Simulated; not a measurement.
Input:

```yaml
crystal:
  periodic: [false, false, false]
  atoms:
    - { symbol: P, position_ang: [-1.9621, 0.761, 1.0506] }
    - { symbol: Se, position_ang: [-0.1197, -0.3305, 1.635] }
    - { symbol: Si, position_ang: [0.4872, -0.4626, -0.5637] }
    - { symbol: Se, position_ang: [2.5824, -1.56, -0.6976] }
    - { symbol: H, position_ang: [-2.3367, 1.162, 2.3888] }
    - { symbol: H, position_ang: [-1.3026, 2.0615, 0.7684] }
    - { symbol: H, position_ang: [0.6992, 0.8924, -1.0981] }
    - { symbol: H, position_ang: [-0.4643, -1.1762, -1.321] }
    - { symbol: H, position_ang: [2.5051, -1.3938, -2.1797] }
basis:
  gaussian: { orbitals: def2-SVP }
hamiltonian:
  xc: { name: BHLYP }
relax:
  f_tol: 0.015
  max_steps: 40
```

Command:

```bash
$ dft run input.yaml --threads 2 --pin off --max-ram 3072MiB --backend cpu --events-out ev --progress --plain --runs-dir out
```

Hardware: 2 threads of Intel(R) Xeon(R) Platinum 8259CL CPU @ 2.50GHz (Skylake/Cascade Lake), on a shared host.

Question: Roughly how long does this run take, and how much memory?

Answer: 3.8 min, with a peak of 0.38 GiB, for 38 ionic steps.
